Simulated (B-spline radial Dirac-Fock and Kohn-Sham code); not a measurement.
# EELS cross sections of the Ac O2 (5p1/2) edge

System: atomic actinium in the configuration [Rn] 6d1 7s2. Method: the first Born approximation with generalised oscillator strengths from a Dirac-Hartree-Slater potential (longitudinal and transverse terms; continuum final states only, so no white lines or fine structure). Computed with an atomic code on a B-spline grid. The edge is taken at 215.0 eV (tabulated value).

Input of the calculation (task.json; shells as n, l, electrons):

```json
{"items": [{
  "Z": 89,
  "q": 0,
  "cfg": [[1, 0, 2], [2, 0, 2], [2, 1, 6], [3, 0, 2], [3, 1, 6], [3, 2, 10], [4, 0, 2], [4, 1, 6], [4, 2, 10], [4, 3, 14], [5, 0, 2], [5, 1, 6], [5, 2, 10], [6, 0, 2], [6, 1, 6], [6, 2, 1], [7, 0, 2]],
  "A": 227,
  "rrms": 5.6697,
  "do": "eels",
  "beams": [[60, 5], [60, 20], [80, 5], [80, 10], [100, 10], [100, 20], [120, 50], [120, 100], [200, 5], [200, 10], [200, 20], [200, 50], [300, 10], [300, 20]],
  "edges": {"O2": 215.0}
}]}
```

Launch: `python xray2_run.py task.json out`

Partial cross sections σ(β, Δ) in barn, integrated over a window Δ above the edge and up to the collection semi-angle β, for parallel illumination:

```tsv
E₀ (kV)	β (mrad)	Δ = 25 eV	Δ = 50 eV	Δ = 100 eV	Δ = 200 eV	Δ = 300 eV
60	5	439	695	952	1140	1210
60	20	1440	2340	3280	3960	4220
80	5	436	693	957	1150	1230
80	10	756	1210	1690	2050	2200
100	10	725	1170	1630	1980	2120
100	20	1280	2100	2990	3630	3870
120	50	1960	3430	5460	7460	8250
120	100	2010	3550	5740	8130	9280
200	5	407	654	915	1120	1210
200	10	666	1080	1520	1850	1990
200	20	1130	1900	2800	3490	3720
200	50	1470	2580	4140	5800	6550
300	10	670	1100	1560	1900	2040
300	20	?	?	?	?	?
```

Q: Give the row for 300 kV and 20 mrad.

A: 1060 b for 25 eV, 1810 b for 50 eV, 2750 b for 100 eV, 3540 b for 200 eV, 3800 b for 300 eV.
